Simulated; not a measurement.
Results of a calculation; reference values are marked as such.
Ts, configuration [Rn] 5f13.5 6d10 7s2 7p5.5 (fractional occupations, a model configuration).

Code: a radial shooting solver on a logarithmic mesh with Libxc functionals. Model: Dirac Kohn-Sham, PBE, spin-unpolarised, spherical densities, finite nucleus; open shells fill j = l - 1/2 first; Fermi nuclear charge, rms radius 6.13 fm (estimated from 0.836 A^(1/3) + 0.57 fm).

Energy parts (hartree):
part                        energy
total                  -53524.3259
kinetic                 80796.2070
electron-nucleus      -152241.1234
Hartree                 18691.2110
exchange-correlation     -770.6206

Orbitals (lengths in bohr, moments of r in powers of bohr; r(max) is where P^2 peaks; r(90%) holds 90 % of the orbital's charge):
orbital  occ.  eigenvalue (hartree)       <r>      <r^2>  r(90%)    r(max)  small-component weight
1s1/2       2             -7945.477  0.008990  0.0001198  0.0173  0.004635                2.31e-01
2s1/2       2             -1651.797   0.03680   0.001684  0.0600   0.03164                5.77e-02
2p1/2       2             -1618.426   0.02801   0.001050  0.0499   0.01977                5.89e-02
2p3/2       4             -1102.973   0.04237   0.002197  0.0692   0.03280                4.27e-02
3s1/2       2             -447.7944   0.09839    0.01127   0.147   0.09198                2.03e-02
3p1/2       2             -429.6556   0.09029   0.009707   0.139   0.08294                2.06e-02
3p3/2       4             -304.0384    0.1159    0.01569   0.174    0.1080                1.57e-02
3d3/2       4             -273.8672   0.09851    0.01142   0.154   0.08127                1.56e-02
3d5/2       6             -253.7389    0.1053    0.01291   0.162   0.08720                1.47e-02
4s1/2       2             -131.3342    0.2113    0.05069   0.304    0.2042                8.03e-03
4p1/2       2             -122.0233    0.2060    0.04864   0.300    0.1979                8.00e-03
4p3/2       4             -85.69092    0.2521    0.07234   0.364    0.2432                6.14e-03
4d3/2       4             -70.85831    0.2430    0.06808   0.359    0.2292                5.90e-03
4d5/2       6             -65.30649    0.2548    0.07462   0.375    0.2404                5.54e-03
4f5/2       6             -45.91886    0.2336    0.06287   0.355    0.1952                5.17e-03
4f7/2       8             -44.26147    0.2391    0.06570   0.362    0.1999                5.03e-03
5s1/2       2             -36.07515    0.4149     0.1929   0.584    0.4047                3.13e-03
5p1/2       2             -31.74688    0.4189     0.1975   0.594    0.4061                3.03e-03
5p3/2       4             -20.98921    0.5066     0.2881   0.716    0.4894                2.27e-03
5d3/2       4             -14.59047    0.5299     0.3179   0.761    0.5019                2.02e-03
5d5/2       6             -13.11826    0.5545     0.3479   0.796    0.5242                1.88e-03
6s1/2       2              -7.61954    0.8219     0.7518    1.15    0.7850                1.02e-03
6p1/2       2              -5.93182    0.8633     0.8320    1.22    0.8145                9.25e-04
5f5/2       6              -5.44920    0.6171     0.4392   0.918    0.5505                1.46e-03
5f7/2     7.5              -5.10968    0.6312     0.4595   0.939    0.5619                1.40e-03
6p3/2       4              -3.38002     1.073      1.286    1.52    0.9981                6.18e-04
6d3/2       4              -1.33331     1.290      1.886    1.88     1.139                4.26e-04
6d5/2       6              -1.09484     1.374      2.142    2.00     1.202                3.77e-04
7s1/2       2              -0.91589     1.861      3.874    2.66     1.669                2.12e-04
7p1/2       2              -0.48479     2.167      5.316    3.17     1.866                1.53e-04
7p3/2     3.5              -0.18499     3.079      10.89    4.61     2.526                7.06e-05

The highest occupied level is 7p3/2 at -5.034 eV. The density falls to 0.001 e/bohr^3 at r = 4.88 bohr.

Run time: the run behind this took 0.27 s (wall time) on one thread of Arm Neoverse N1. The host was shared, so the time is rough.
